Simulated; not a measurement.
Og, 118 electrons, occupied as [Rn] 5f14 6d10 7s2 7p4 7d2 (a chosen configuration; the ground configuration is not known).

All-electron calculation, non-relativistic Kohn-Sham, r2SCAN, spin-polarised, spherical densities, point nucleus; open shells are filled with parallel spins first (spin-orbit coupling, left out, can overturn this in heavy ions); meta-GGA in the generalised Kohn-Sham scheme; relativity is left out, which matters for an element this heavy. Program: a radial shooting solver on a logarithmic mesh with Libxc functionals.

Energy parts (eV):
| part | energy |
|---|---|
| total | -1260694.52 |
| kinetic | 1260502.73 |
| electron-nucleus | -2982034.70 |
| Hartree | 478566.66 |
| exchange-correlation | -17729.20 |

Orbitals (lengths in bohr, moments of r in powers of bohr):
| orbital | occ. | eigenvalue (eV) | <r^4> | <r^2> | <1/r> |
|---|---|---|---|---|---|
| 1s up | 1 | -168574.8 | 1.202e-07 | 0.0002186 | 117.4 |
| 1s down | 1 | -168574.8 | 1.202e-07 | 0.0002186 | 117.4 |
| 2s up | 1 | -30827.06 | 0.00001809 | 0.003297 | 28.14 |
| 2s down | 1 | -30827.04 | 0.00001809 | 0.003297 | 28.14 |
| 2p up | 3 | -30053.91 | 0.00001107 | 0.002407 | 28.19 |
| 2p down | 3 | -30053.87 | 0.00001107 | 0.002407 | 28.19 |
| 3s up | 1 | -8498.294 | 0.0005395 | 0.01915 | 11.33 |
| 3s down | 1 | -8498.284 | 0.0005395 | 0.01915 | 11.33 |
| 3p up | 3 | -8100.325 | 0.0004572 | 0.01727 | 11.30 |
| 3p down | 3 | -8100.305 | 0.0004572 | 0.01727 | 11.30 |
| 3d up | 5 | -7356.694 | 0.0002781 | 0.01280 | 11.28 |
| 3d down | 5 | -7356.667 | 0.0002781 | 0.01280 | 11.28 |
| 4s up | 1 | -2503.956 | 0.008737 | 0.07900 | 5.396 |
| 4s down | 1 | -2503.935 | 0.008737 | 0.07900 | 5.396 |
| 4p up | 3 | -2304.395 | 0.008569 | 0.07752 | 5.328 |
| 4p down | 3 | -2304.367 | 0.008569 | 0.07752 | 5.328 |
| 4d up | 5 | -1929.073 | 0.007934 | 0.07292 | 5.206 |
| 4d down | 5 | -1929.038 | 0.007934 | 0.07292 | 5.206 |
| 4f up | 7 | -1400.360 | 0.006097 | 0.06090 | 5.037 |
| 4f down | 7 | -1400.326 | 0.006097 | 0.06090 | 5.037 |
| 5s up | 1 | -674.2066 | 0.1158 | 0.2906 | 2.703 |
| 5s down | 1 | -674.1394 | 0.1157 | 0.2905 | 2.703 |
| 5p up | 3 | -583.4039 | 0.1272 | 0.3026 | 2.625 |
| 5p down | 3 | -583.3334 | 0.1272 | 0.3025 | 2.625 |
| 5d up | 5 | -417.0647 | 0.1570 | 0.3306 | 2.463 |
| 5d down | 5 | -416.9863 | 0.1569 | 0.3306 | 2.464 |
| 5f up | 7 | -199.5718 | 0.2489 | 0.3992 | 2.177 |
| 5f down | 7 | -199.4724 | 0.2487 | 0.3990 | 2.178 |
| 6s up | 1 | -140.4361 | 1.836 | 1.154 | 1.289 |
| 6s down | 1 | -140.2472 | 1.838 | 1.156 | 1.288 |
| 6p up | 3 | -107.0745 | 2.382 | 1.303 | 1.208 |
| 6p down | 3 | -106.9121 | 2.376 | 1.303 | 1.207 |
| 6d up | 5 | -51.2023 | 4.857 | 1.802 | 1.022 |
| 6d down | 5 | -50.9872 | 4.724 | 1.785 | 1.025 |
| 7s up | 1 | -19.9018 | 53.28 | 6.080 | 0.5377 |
| 7s down | 1 | -17.9700 | 50.89 | 5.931 | 0.5480 |
| 7p up | 3 | -11.7450 | 97.71 | 8.091 | 0.4646 |
| 7p down | 1 | -9.5652 | 94.07 | 7.905 | 0.4728 |
| 7d up | 2 | -1.4192 | 1122 | 24.17 | 0.2833 |

The highest occupied level is 7d up at -1.419 eV. Spin moment in Bohr magnetons: 4. Virial ratio -V/T = 2.00015. The electron density at the nucleus is 1.196e+06 e/bohr^3. The spin density at the nucleus is -2.540 e/bohr^3 (1s -0.162, 2s 0.000, 3s 0.038, 4s 0.060, 5s 0.202, 6s 0.729, 7s -3.407). Summed over all electrons, <r^2> = 134.4 bohr^2, which gives a Langevin (diamagnetic) susceptibility term of -106 x 10^-6 cm^3/mol.

Run on one thread of a shared host, so times are rough (Arm Neoverse V2): 0.26 s of CPU time, 0.26 s wall, 10 iterations on 2728 mesh points.
